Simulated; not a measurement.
Values are calculated unless marked as measured or tabulated.
Cs3+, configuration [Kr] 4d10 5s2 5p4 (the NIST ground configuration).

Level of theory: scalar-relativistic Kohn-Sham, HCTH/407, spin-polarised, spherical densities, finite nucleus; open shells are filled with parallel spins first (spin-orbit coupling, left out, can overturn this in heavy ions); Fermi nuclear charge, rms radius 4.8041 fm (a radial shooting solver on a logarithmic mesh with Libxc functionals).

Energy parts (hartree):
total: -7789.1696
kinetic: 8205.2551
electron-nucleus: -18790.2464
Hartree: 2991.9124
exchange-correlation: -196.0907

Orbitals (lengths in bohr, moments of r in powers of bohr; <r^-3> diverges for s and p1/2; r(max) is where P^2 peaks; r(90%) holds 90 % of the orbital's charge):
orbital  occ.  eigenvalue (hartree)  r(90%)   r(max)  <r^-3>
1s up       1             -1316.274  0.0470  0.01679       -
1s down     1             -1316.269  0.0470  0.01679       -
2s up       1             -207.6972   0.173  0.09491       -
2s down     1             -207.6948   0.173  0.09491       -
2p up       3             -186.5509   0.160  0.07618    6588
2p down     3             -186.5468   0.160  0.07618    6588
3s up       1             -44.12532   0.439   0.2725       -
3s down     1             -44.12161   0.439   0.2725       -
3p up       3             -37.31111   0.445   0.2664    1286
3p down     3             -37.30682   0.445   0.2665    1286
3d up       5             -27.30185   0.428   0.2200   177.4
3d down     5             -27.29769   0.428   0.2200   177.4
4s up       1              -9.24504   0.997   0.6419       -
4s down     1              -9.23785   0.997   0.6421       -
4p up       3              -7.05994    1.07   0.6718   264.1
4p down     3              -7.05274    1.07   0.6721   264.0
4d up       5              -3.87239    1.26   0.7181   28.83
4d down     5              -3.86107    1.25   0.7183   28.96
5s up       1              -2.03484    2.38    1.520       -
5s down     1              -1.95257    2.39    1.507       -
5p up       3              -1.50048    2.72    1.709   38.58
5p down     1              -1.41908    2.81    1.706   37.93
5d up       0              -0.81086    3.76    2.209   3.018
5d down     0              -0.76899    3.94    2.315   2.476
4f up       0              -0.72177    2.65   0.9070   2.068
6s down     0              -0.71238    4.90    3.434       -
6s up       0              -0.70367    5.10    3.461       -
4f down     0              -0.67875    2.75   0.8880   2.143

The highest occupied level is 5p down at -38.615 eV. Summed over all electrons, <r^2> = 37.11 bohr^2, which gives a Langevin (diamagnetic) susceptibility term of -29.4 x 10^-6 cm^3/mol. Spin moment in Bohr magnetons: 2. For comparison, the ionisation energy in NIST's Atomic Spectra Database is 43 eV (theoretical). In exact Kohn-Sham theory the highest level is minus the ionisation energy, but local and semilocal functionals leave it too shallow, through self-interaction and a potential that decays too fast; potentials with the right tail come closer.

The run behind this took 0.32 s of wall time on one thread (processor not recorded).
